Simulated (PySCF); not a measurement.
How methods differ on the excitation energy of Ac+

Ac+ [Rn] 7s2 (1S) → Ac+ [Rn] 5f1 7s1 (3F), as a difference of total energies. All numbers are calculated (PySCF 2.14, the spin-free X2C one-electron Hamiltonian (Gaussian nucleus), in cc-pVDZ-X2C (9s8p6d4f1g, 100 functions)). Correlated levels: valence: [Xe] 4f14 5d10 frozen; valence and next inner shell: [Kr] 4d10 4f14 frozen. The calculations carry no spin-orbit coupling.

| method | excitation energy (eV) |
| --- | --- |
| UHF | 4.856 |
| LDA | 3.524 |
| PBE | 3.327 |
| PBE0 | 3.626 |
| r2SCAN | 3.022 |
| MP2 (valence) | 4.891 |
| SCS-MP2 (valence) | 5.004 |
| MP2 (valence and next inner shell) | 4.930 |
| SCS-MP2 (valence and next inner shell) | 5.042 |

Question: How much does correlation contribute at MP2 (valence and next inner shell)?

Answer: 4.930 − (4.856) = 0.074 eV, measured against UHF.

A first-order spin-orbit estimate (lowest level to lowest level, LS coupling) adds -0.230 eV.

The basis was made for the ground configuration and has no added diffuse functions, so the excitation energy can come out too high.
